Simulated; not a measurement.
The numbers below are computed, except where a source is named.
Neutral astatine, configuration [Hg] 6p5.

Code: a radial shooting solver on a logarithmic mesh with Libxc functionals. Model: Dirac Kohn-Sham, BLYP, spin-unpolarised, spherical densities, finite nucleus; open shells fill j = l - 1/2 first; Fermi nuclear charge, rms radius 5.5391 fm.

Energy parts (eV):
part                       energy
total                  -623704.27
kinetic                 735339.92
electron-nucleus      -1586053.64
Hartree                 238349.34
exchange-correlation    -11339.89

Orbitals (lengths in bohr, moments of r in powers of bohr; r(max) is where P^2 peaks; r(90%) holds 90 % of the orbital's charge):
orbital	occ.	eigenvalue (eV)	r(max)	r(90%)	<r^4>	<r>
1s1/2	2	-95679.12	0.009301	0.0281	2.957e-07	0.01529
2s1/2	2	-17330.34	0.05456	0.100	0.00004169	0.06359
2p1/2	2	-16675.82	0.03964	0.0872	0.00002433	0.05196
2p3/2	4	-14075.43	0.04771	0.0995	0.00004100	0.06125
3s1/2	2	-4227.088	0.1536	0.244	0.001496	0.1653
3p1/2	2	-3928.412	0.1428	0.235	0.001286	0.1559
3p3/2	4	-3342.246	0.1590	0.259	0.001886	0.1728
3d3/2	4	-2852.373	0.1231	0.233	0.001222	0.1498
3d5/2	6	-2729.088	0.1274	0.239	0.001368	0.1548
4s1/2	2	-994.6317	0.3440	0.521	0.03198	0.3632
4p1/2	2	-863.1917	0.3408	0.527	0.03332	0.3632
4p3/2	4	-716.7793	0.3733	0.577	0.04777	0.3983
4d3/2	4	-502.8419	0.3632	0.595	0.05339	0.4000
4d5/2	6	-475.5391	0.3728	0.611	0.05929	0.4111
4f5/2	6	-196.7239	0.3253	0.653	0.07892	0.4150
4f7/2	8	-190.2289	0.3297	0.662	0.08337	0.4209
5s1/2	2	-185.0937	0.7370	1.12	0.6933	0.7894
5p1/2	2	-138.0504	0.7673	1.20	0.8973	0.8346
5p3/2	4	-108.1771	0.8419	1.32	1.335	0.9207
5d3/2	4	-41.2229	0.9502	1.64	3.170	1.104
5d5/2	6	-37.3099	0.9784	1.70	3.654	1.141
6s1/2	2	-18.9080	1.716	2.84	28.64	1.959
6p1/2	2	-8.5627	1.981	3.57	71.23	2.386
6p3/2	3	-5.6225	2.263	4.22	138.9	2.787

The highest occupied level is 6p3/2 at -5.623 eV. The electron density at the nucleus is 3.505e+06 e/bohr^3. Summed over all electrons, <r^2> = 76.78 bohr^2, which gives a Langevin (diamagnetic) susceptibility term of -60.8 x 10^-6 cm^3/mol. The density falls to 0.001 e/bohr^3 at r = 4.68 bohr. For comparison, the ionisation energy in NIST's Atomic Spectra Database is 9.318 eV (measured). In exact Kohn-Sham theory the highest level is minus the ionisation energy, but local and semilocal functionals leave it too shallow, through self-interaction and a potential that decays too fast; potentials with the right tail come closer.

Beside tabulated values, note that spin-unpolarised runs miss the spin-polarisation part of the exchange energy of open shells.

The run behind this took 3.6 s of wall time on one thread (processor not recorded).
